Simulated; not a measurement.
All-electron atom: Co+ in [Ar] 3d7 4s1 (not the ground configuration).

Calculated with a radial shooting solver on a logarithmic mesh with Libxc functionals: Dirac Kohn-Sham, LDA (Slater exchange, Perdew-Wang correlation), spin-unpolarised, spherical densities, point nucleus; open shells fill j = l - 1/2 first.

Energy parts (Ry):
part                       energy
total                 -2780.95559
kinetic                2821.51938
electron-nucleus      -6656.80450
Hartree                1167.80329
exchange-correlation   -113.47376

Orbitals (lengths in bohr, moments of r in powers of bohr):
1s1/2: occ. 2; eigenvalue (Ry) -557.4038; <r^2> 0.004260; <r> 0.05628
2s1/2: occ. 2; eigenvalue (Ry) -66.55280; <r^2> 0.07733; <r> 0.2558
2p1/2: occ. 2; eigenvalue (Ry) -57.90159; <r^2> 0.06123; <r> 0.2231
2p3/2: occ. 4; eigenvalue (Ry) -56.81465; <r^2> 0.06283; <r> 0.2262
3s1/2: occ. 2; eigenvalue (Ry) -8.13742; <r^2> 0.6954; <r> 0.7755
3p1/2: occ. 2; eigenvalue (Ry) -5.55852; <r^2> 0.7771; <r> 0.8108
3p3/2: occ. 4; eigenvalue (Ry) -5.42166; <r^2> 0.7962; <r> 0.8207
3d3/2: occ. 4; eigenvalue (Ry) -1.27728; <r^2> 1.449; <r> 1.045
3d5/2: occ. 3; eigenvalue (Ry) -1.26290; <r^2> 1.468; <r> 1.051
4s1/2: occ. 1; eigenvalue (Ry) -0.96051; <r^2> 7.736; <r> 2.599

The highest occupied level is 4s1/2 at -13.068 eV. Summed over all electrons, <r^2> = 24.60 bohr^2, which gives a Langevin (diamagnetic) susceptibility term of -19.5 x 10^-6 cm^3/mol.

Run on one thread of a shared host, so times are rough (Arm Neoverse V2): 0.09 s of CPU time, 0.09 s wall, 16 iterations on 2546 mesh points.
